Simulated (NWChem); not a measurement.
# Al2Cl4F2; SMILES of its parts [F][Al]([Cl])[Cl].[F][Al]([Cl])[Cl]

```xyz
8

Al     0.0000     1.4050     0.0000
Al     0.0000    -1.4050     0.0000
F      0.0000     0.0000     1.1688
Cl     1.8367     2.3722     0.0000
Cl    -1.8367     2.3722     0.0000
F      0.0000     0.0000    -1.1688
Cl     1.8367    -2.3722     0.0000
Cl    -1.8367    -2.3722     0.0000
```
Atoms are numbered in this order, from 1.

Program: NWChem. Pople sets run with spherical d functions. Medium grid unless said otherwise, to which SCAN and Minnesota functionals are sensitive. Structure relaxed at the PBE0/def2-SVP level. B3LYP is NWChem's, with the RPA form of VWN correlation.

### Question
Order these by “orbital gap (eV)”, lowest first: BP86/6-31G*; LC-wPBE (HJS exchange hole, range parameter 0.4 per bohr)/6-31G*; TPSSh/6-31G*; CAM-B3LYP/6-31G*.

### Answer
BP86/6-31G* (6.18), TPSSh/6-31G* (7.36), CAM-B3LYP/6-31G* (10.78), LC-wPBE (HJS exchange hole, range parameter 0.4 per bohr)/6-31G* (13.56)
